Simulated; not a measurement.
Values are calculated unless marked as measured or tabulated.
Polarisability of neutral radon, [Rn], at imaginary frequency. Level of theory: scalar-relativistic Kohn-Sham, exchange-only LDA, spin-polarised, spherical densities, finite nucleus; Fermi nuclear charge, rms radius 5.6915 fm (a radial shooting solver on a logarithmic mesh with Libxc functionals). Response by self-consistent Sternheimer equations with the Hartree and adiabatic exchange-only LDA kernel, the relativistic mass of each level held fixed and spin-orbit coupling left out.

w (hartree)  alpha1(iw) (bohr^3)  alpha2(iw) (bohr^5)
0.00266                    38.18                350.0
0.0143                     38.12                349.6
0.0360                     37.82                347.3
0.0697                     36.87                340.0
0.118                      34.72                323.2
0.186                      30.93                292.2
0.280                      25.57                245.7
0.413                      19.39                188.9
0.605                      13.44                131.1
0.892                      8.553                81.41
1.35                       5.039                44.81
2.12                       2.745                21.48
3.59                       1.312                8.638
6.94                      0.4804                2.631
17.5                      0.1102               0.4571

Static values: alpha1 = 38.18 bohr^3 (5.658 angstrom^3; uncoupled 65.27), alpha2 = 350.0 bohr^5, alpha3 = 7062 bohr^7. C6 = 477.7, C8 = 22400, triple-dipole C9 = 12840 atomic units. One-pole (London) frequency 4 C6 / (3 alpha1^2) = 0.437 hartree, against 0.247 for minus the highest occupied eigenvalue. Recommended static value: 35 bohr^3 (Schwerdtfeger and Nagle, 2023 table).

Cost: the calculation behind this took 6.1 s of wall time on one thread (processor not recorded).
